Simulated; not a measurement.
Species: Am XLVI. Configuration: [Kr] 4d10 4f4 (the NIST ground configuration).

Calculated with a radial shooting solver on a logarithmic mesh with Libxc functionals: Dirac Kohn-Sham, PBE, spin-unpolarised, spherical densities, finite nucleus; open shells are shared between the two j in proportion to 2j + 1; Fermi nuclear charge, rms radius 5.9048 fm.

Energy parts (eV):
part                       energy
total                  -795225.26
kinetic                 997503.75
electron-nucleus      -1968725.85
Hartree                 187603.90
exchange-correlation    -11607.06

Orbitals (lengths in bohr, moments of r in powers of bohr):
| orbital | occ. | eigenvalue (eV) | <r^4> |
|---|---|---|---|
| 1s1/2 | 2 | -127054.9 | 1.652e-07 |
| 2s1/2 | 2 | -25619.07 | 0.00002202 |
| 2p1/2 | 2 | -24829.57 | 0.00001243 |
| 2p3/2 | 4 | -20334.10 | 0.00002480 |
| 3s1/2 | 2 | -7972.161 | 0.0007640 |
| 3p1/2 | 2 | -7609.935 | 0.0006413 |
| 3p3/2 | 4 | -6553.099 | 0.001047 |
| 3d3/2 | 4 | -5980.865 | 0.0006526 |
| 3d5/2 | 6 | -5769.854 | 0.0007487 |
| 4s1/2 | 2 | -3341.585 | 0.01277 |
| 4p1/2 | 2 | -3176.566 | 0.01251 |
| 4p3/2 | 4 | -2858.359 | 0.01841 |
| 4d3/2 | 4 | -2599.103 | 0.01715 |
| 4d5/2 | 6 | -2537.178 | 0.01893 |
| 4f5/2 | 1.71429 | -2216.709 | 0.01414 |
| 4f7/2 | 2.28571 | -2198.105 | 0.01476 |

The highest occupied level is 4f7/2 at -2198.1 eV. The density falls to 0.001 e/bohr^3 at r = 0.91 bohr. Summed over all electrons, <r^2> = 2.744 bohr^2, which gives a Langevin (diamagnetic) susceptibility term of -2.17 x 10^-6 cm^3/mol. The electron density at the nucleus is 7.87e+06 e/bohr^3.

The run behind this took 0.12 s of wall time on one thread (processor not recorded).
